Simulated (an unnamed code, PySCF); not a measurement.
This unnamed-code input computes a SVWN5/def2-TZVPD energy:

Unnamed-code input:
```yaml
crystal:
  periodic: [false, false, false]
  atoms:
    - {symbol: B, position_ang: [0.62682402, 0.11216983, 0.51328643]}
    - {symbol: N, position_ang: [-0.55385198, -0.02865833, -0.18505523]}
    - {symbol: H, position_ang: [1.60840647, -0.18876584, -0.13186774]}
    - {symbol: H, position_ang: [-0.86556266, -0.17147495, -1.13917776]}
basis:
  gaussian:
    orbitals: def2-TZVPD
hamiltonian:
  xc: {name: SVWN5}
magnetization: {spin_polarized: true, initial_magnetization: 2}
output: {forces: true}
```

Write the same calculation for PySCF and say what it gives.


```python
from pyscf import gto, scf, dft

mol = gto.M(
    atom='''
    B     0.62682402    0.11216983    0.51328643
    N    -0.55385198   -0.02865833   -0.18505523
    H     1.60840647   -0.18876584   -0.13186774
    H    -0.86556266   -0.17147495   -1.13917776
    ''',
    basis='def2-tzvpd',
    charge=0,
    spin=2,
    verbose=4,
)

mf = dft.UKS(mol, xc='svwn').density_fit(auxbasis='def2-universal-jkfit')
mf.grids.level = 3
mf.conv_tol = 1e-9
mf.max_cycle = 100
mf.max_memory = 1500
mf.kernel()
if not mf.converged:
    mf = mf.newton()
    mf.kernel(mf.make_rdm1())
for _ in range(2):
    mo, _, stable, _ = mf.stability(return_status=True)
    if stable:
        break
    mf.kernel(mf.make_rdm1(mo, mf.mo_occ))
mf.analyze()
```
It gives -79.92756 Eh, and the unnamed code -79.92753 Eh, a difference of 0.03 mEh, from the treatment of integrals and grids.
